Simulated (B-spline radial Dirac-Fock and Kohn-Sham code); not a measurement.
# Auger decay of the N1 hole in Fm⁷⁺

System: the Fm⁷⁺ ion in the configuration [Rn] 5f7.

Level of theory: one-electron (LDA, Dirac) transition rates at Dirac-Fock energies; a radial B-spline solver. Kinetic energies are configuration averages from the vacuum level; the two-hole energies are estimated from single-hole states.

| transition | kinetic energy (eV) | width (meV) | share (%) |
| --- | --- | --- | --- |
| N1-N3O2 | 46.64 | 981 | 8.5 |
| N1-N2O6 | 57.15 | 630 | 5.5 |
| N1-N2O7 | 59.73 | 697 | 6.0 |
| N1-N3O3 | 146.7 | 731 | 6.3 |
| N1-N4O1 | 274.5 | 347 | 3.0 |
| N1-N3O4 | 274.6 | 605 | 5.2 |
| N1-N3O5 | 290.2 | 753 | 6.5 |
| N1-N5O1 | 341.3 | 477 | 4.1 |
| N1-N6O1 | 754.7 | 416 | 3.6 |
| N1-N7O1 | 772.7 | 535 | 4.6 |

Coster-Kronig rates are the weakest part of this model and often come out 1.5 to 2.5 times too large. The listed channels hold 53 % of the non-radiative rate. Summed by principal shells, of 11.6 eV in all: NNO 70.2 %, NNP 14.8 %, NNN 9.8 %, NOO 4.2 %, NOP 0.9 %.

Values without a named source are computed, but for edge energies of neutral atoms, which are taken from tables.
